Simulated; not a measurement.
Program: an electronic-structure code.

Input file:

```yaml
crystal:
  lattice:
    - [7.53, 0.0, 0.0]
    - [-3.765, 6.521171, 0.0]
    - [0.0, 0.0, 11.0]
  atoms:
    - { symbol: B, position: [-0.01198241, -0.0055994, 0.0960326] }
    - { symbol: "N", position: [0.21552542, 0.10485115, 0.0897372] }
    - { symbol: B, position: [-0.01295086, 0.32049067, 0.07874841] }
    - { symbol: "N", position: [0.20673867, 0.4254031, 0.09441595] }
    - { symbol: B, position: [-0.01671945, 0.65332521, 0.08102637] }
    - { symbol: "N", position: [0.20937654, 0.76841422, 0.08432171] }
    - { symbol: B, position: [0.31404143, -0.01787552, 0.09066165] }
    - { symbol: "N", position: [0.53373606, 0.09753506, 0.07974198] }
    - { symbol: B, position: [0.32035671, 0.31994955, 0.09793392] }
    - { symbol: "N", position: [0.54053131, 0.43226414, 0.07834568] }
    - { symbol: B, position: [0.31961596, 0.65319012, 0.0950378] }
    - { symbol: "N", position: [0.53730348, 0.75817482, 0.09652291] }
    - { symbol: B, position: [0.65295743, -0.00435657, 0.0919765] }
    - { symbol: "N", position: [0.87224798, 0.09708716, 0.09122545] }
    - { symbol: B, position: [0.65101286, 0.32365139, 0.07828353] }
    - { symbol: "N", position: [0.8716968, 0.43679982, 0.0737977] }
    - { symbol: B, position: [0.64853012, 0.64730008, 0.09419019] }
    - { symbol: "N", position: [0.87920178, 0.76520491, 0.08405297] }
    - { symbol: Br, position: [0.86649921, 0.43282569, 0.35267676], spin: 1.0 }
magnetization:
  spin_polarized: true
basis:
  ecutwfc: 420.0
kpoints:
  mp_grid: { grid: [2, 2, 1] }
hamiltonian:
  xc: pbe
scf:
  occupations: { method: fermi_dirac, width: 0.05 }
  lower_state_search: "off"
  max_iter: 74
md:
  timestep: -0.5
  n_steps: 25
  ensemble: nvt_langevin
  temperature: 1000.0
  initial_velocities: maxwell_boltzmann
  seed: 54965
  friction: 0.05
```

Run as:

```bash
$ dft run input.yaml --threads 1 --pin off --max-ram 3072MiB --backend cpu --events-out ev --progress --plain --runs-dir out
```

Q: What does the program answer?

A: The program refused the input.

```
Error: invalid value for `md.timestep`: must be finite and > 0; got -0.5 fs
```

Cost: the PBE dynamics run behind this (19 atoms in its input) lasted 0.03 s of wall time on one thread of Arm Neoverse V1. The host was shared with other jobs. The program was a development build.
